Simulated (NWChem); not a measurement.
C$_{5}$H$_{4}$O; SMILES C#CC1=CCO1

```xyz
10

C     -0.0621     2.6724     0.0000
C      0.0137     1.4618     0.0000
C      0.1092     0.0494     0.0000
C      1.0669    -0.9029     0.0000
C     -0.0611    -1.8905     0.0000
O     -0.9935    -0.7782     0.0000
H     -0.1299     3.7452     0.0000
H      2.1520    -0.9351     0.0000
H     -0.1921    -2.5072    -0.9040
H     -0.1921    -2.5072     0.9040
```
Atoms are numbered in this order, from 1.

Results from NWChem. Geometry: optimised at PBE0/def2-SVP. GIAO values for the isolated, static molecule; σ is the absolute isotropic shielding, δ = σ(reference) − σ with the isolated reference molecule computed at the same levels (13C: tetramethylsilane, 1H: tetramethylsilane, 17O: water).

For level PBE/pcSseg-1:

δ C1 (ppm): 84.6
δ C2 (ppm): 78.6
δ C3 (ppm): 150.4
δ C4 (ppm): 117.5
δ C5 (ppm): 79.3
δ O6 (ppm): 192.3

**Question.** Estimate the same quantities for level LDA (Slater exchange, VWN5)/pcSseg-1.

**Answer.** 
| Item | Result |
|---|---|
| δ C1 (ppm) | 91.3 |
| δ C2 (ppm) | 84.5 |
| δ C3 (ppm) | 155.2 |
| δ C4 (ppm) | 122.6 |
| δ C5 (ppm) | 82.2 |
| δ O6 (ppm) | 201.0 |
